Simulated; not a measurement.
# Molecular dynamics of BF3 + H2S

input.yaml

```yaml
crystal:
  periodic: [false, false, false]
  atoms:
    - { symbol: S, position_ang: [0.713535, 0.571707, -1.695743] }
    - { symbol: H, position_ang: [0.377871, -0.732656, -1.544269] }
    - { symbol: H, position_ang: [-0.572213, 0.961426, -1.867457] }
    - { symbol: F, position_ang: [1.023413, -0.668306, 1.415279] }
    - { symbol: B, position_ang: [-0.134338, -0.041309, 1.382055] }
    - { symbol: F, position_ang: [-0.219873, 1.216798, 1.825076] }
    - { symbol: F, position_ang: [-1.256428, -0.761127, 1.126199] }
basis:
  gaussian: { orbitals: def2-SVP }
hamiltonian:
  xc: pbe
  dispersion: d4
md:
  timestep: 0.5
  n_steps: 100
  ensemble: nvt_langevin
  temperature: 300.0
  initial_velocities: maxwell_boltzmann
  seed: 29124
  friction: 0.005
  temperature_schedule:
    - { n_steps: 25, end_temperature: 300.0 }
    - { n_steps: 75, end_temperature: 10.0 }
```

Launched with:

```bash
$ dft run input.yaml --threads 1 --pin off --max-ram 2048MiB --backend cpu --events-out ev --progress --plain --runs-dir out
```

It goes on from the last frame of an earlier run, with new velocities.

Output, in part (step lines, the closing report, with atoms numbered from 0):

```
md step     0: t =     0.00 fs  T =   257.1 K (target 300.0 K)  F+E_penalty+E_count = -19676.04247597 eV  E_kin = 0.232668 eV  (25 SCF iters)
md step     1: t =     0.50 fs  T =   260.4 K (target 300.0 K)  F+E_penalty+E_count = -19676.04227497 eV  E_kin = 0.235635 eV  (24 SCF iters)
md step     2: t =     1.00 fs  T =   267.4 K (target 300.0 K)  F+E_penalty+E_count = -19676.04083845 eV  E_kin = 0.241921 eV  (24 SCF iters)
md step     3: t =     1.50 fs  T =   266.7 K (target 300.0 K)  F+E_penalty+E_count = -19676.03892278 eV  E_kin = 0.241295 eV  (25 SCF iters)
md step     4: t =     2.00 fs  T =   259.9 K (target 300.0 K)  F+E_penalty+E_count = -19676.03637630 eV  E_kin = 0.235174 eV  (25 SCF iters)
md step     5: t =     2.50 fs  T =   253.7 K (target 300.0 K)  F+E_penalty+E_count = -19676.03326857 eV  E_kin = 0.229543 eV  (26 SCF iters)
md step     6: t =     3.00 fs  T =   254.2 K (target 300.0 K)  F+E_penalty+E_count = -19676.03022141 eV  E_kin = 0.229975 eV  (25 SCF iters)
md step     7: t =     3.50 fs  T =   251.5 K (target 300.0 K)  F+E_penalty+E_count = -19676.02796248 eV  E_kin = 0.227584 eV  (24 SCF iters)
[... lines left out ...]
Total energy: -19676.00413796 eV, -723.0798151954 hartree
Atom 0 at     0.583124     0.518512    -1.430686 Å, force     0.299688     0.633252     0.066062 eV/Å
Atom 1 at     1.112960    -0.714568    -1.352066 Å, force     0.220381    -0.352556     0.098131 eV/Å
Atom 2 at    -0.436627     0.049676    -2.169901 Å, force    -0.450834    -0.077376    -0.151744 eV/Å
Atom 3 at     1.008493    -0.596763     1.335635 Å, force     0.631215     0.294863     0.144577 eV/Å
Atom 4 at    -0.108005     0.119081     1.303596 Å, force    -1.032778    -1.686411    -0.193359 eV/Å
Atom 5 at    -0.280653     1.209397     2.008282 Å, force     0.324969     0.871206     0.076394 eV/Å
Atom 6 at    -1.201016    -0.535718     0.875314 Å, force     0.007359     0.317021    -0.040060 eV/Å
Dipole moment:     0.031496    -0.127890    -0.389907 e Å
```

The steps, from the saved trajectory:

```json
{"time (fs)": "0", "T (K)": "257", "potential energy less start (eV)": "0.000"}
{"time (fs)": "1.5", "T (K)": "267", "potential energy less start (eV)": "0.004"}
{"time (fs)": "3", "T (K)": "254", "potential energy less start (eV)": "0.012"}
{"time (fs)": "4.5", "T (K)": "235", "potential energy less start (eV)": "0.015"}
{"time (fs)": "6", "T (K)": "256", "potential energy less start (eV)": "0.008"}
{"time (fs)": "7.5", "T (K)": "263", "potential energy less start (eV)": "-0.010"}
{"time (fs)": "9", "T (K)": "263", "potential energy less start (eV)": "-0.022"}
{"time (fs)": "10.5", "T (K)": "232", "potential energy less start (eV)": "-0.025"}
{"time (fs)": "12", "T (K)": "261", "potential energy less start (eV)": "-0.022"}
{"time (fs)": "13.5", "T (K)": "261", "potential energy less start (eV)": "-0.017"}
{"time (fs)": "15", "T (K)": "261", "potential energy less start (eV)": "-0.012"}
{"time (fs)": "16.5", "T (K)": "263", "potential energy less start (eV)": "-0.006"}
{"time (fs)": "18", "T (K)": "252", "potential energy less start (eV)": "-0.004"}
{"time (fs)": "19.5", "T (K)": "259", "potential energy less start (eV)": "-0.009"}
{"time (fs)": "21", "T (K)": "251", "potential energy less start (eV)": "-0.020"}
{"time (fs)": "22.5", "T (K)": "263", "potential energy less start (eV)": "-0.023"}
{"time (fs)": "24", "T (K)": "244", "potential energy less start (eV)": "-0.017"}
{"time (fs)": "25.5", "T (K)": "240", "potential energy less start (eV)": "-0.017"}
{"time (fs)": "27", "T (K)": "251", "potential energy less start (eV)": "-0.025"}
{"time (fs)": "28.5", "T (K)": "251", "potential energy less start (eV)": "-0.031"}
{"time (fs)": "30", "T (K)": "273", "potential energy less start (eV)": "-0.035"}
{"time (fs)": "31.5", "T (K)": "303", "potential energy less start (eV)": "-0.044"}
{"time (fs)": "33", "T (K)": "305", "potential energy less start (eV)": "-0.053"}
{"time (fs)": "34.5", "T (K)": "305", "potential energy less start (eV)": "-0.052"}
{"time (fs)": "36", "T (K)": "278", "potential energy less start (eV)": "-0.036"}
{"time (fs)": "37.5", "T (K)": "255", "potential energy less start (eV)": "-0.026"}
{"time (fs)": "39", "T (K)": "264", "potential energy less start (eV)": "-0.029"}
{"time (fs)": "40.5", "T (K)": "249", "potential energy less start (eV)": "-0.029"}
{"time (fs)": "42", "T (K)": "234", "potential energy less start (eV)": "-0.019"}
{"time (fs)": "43.5", "T (K)": "214", "potential energy less start (eV)": "-0.006"}
{"time (fs)": "45", "T (K)": "207", "potential energy less start (eV)": "0.002"}
{"time (fs)": "46.5", "T (K)": "186", "potential energy less start (eV)": "0.011"}
{"time (fs)": "48", "T (K)": "170", "potential energy less start (eV)": "0.026"}
{"time (fs)": "49.5", "T (K)": "157", "potential energy less start (eV)": "0.037"}
```

All steps were run. The schedule's set-point averaged 107 K over the second half and the system 244 K, so it lags behind the ramp. A run of 0.05 ps of so small a system gives no equilibrium averages.

The same pairs are bonded in the first frame and the last. Pairs count as bonded within 1.25 times the sum of covalent radii (0.12 Å more for H–H).

Last frame:

```xyz
7
Properties=species:S:1:pos:R:3
S 0.583 0.518 -1.431
H 1.113 -0.715 -1.352
H -0.437 0.050 -2.170
F 1.008 -0.597 1.336
B -0.108 0.119 1.304
F -0.281 1.209 2.008
F -1.201 -0.536 0.875
```

Run time: 2.3 min on 1 thread of AMD EPYC 7B13 (Zen 3) (shared host), peak memory 0.14 GiB.
